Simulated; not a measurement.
Trial structure: ReH, multiplicity 5.

```xyz
2

Re     0.0086    -0.0111    -0.9149
H     -0.0086     0.0111     0.9149
```
Charge 0, spin multiplicity 5.

Method: B3LYP (VWN5)/def2-TZVP with def2 ECPs, unrestricted.

After 4 energy evaluations the energy has fallen by 5.07 kcal/mol and the intended bonds are there. The end point (C∞v): minimum.

Final geometry:
```xyz
2

Re     0.0077    -0.0100    -0.8203
H     -0.0077     0.0100     0.8203
```

No other multiplicity that converged ends lower. At the end point <S²> = 6.04. Spin–orbit coupling is left out, which matters for heavy atoms. Bonds are judged by distance (1.2 times the sum of covalent radii, 1.32 for bridging hydrogen, 1.5 where pieces are held stiffly; atoms across a flat four-ring of two O, N, S or halogen bridges, and doubly bridged s-block atoms, are not joined).
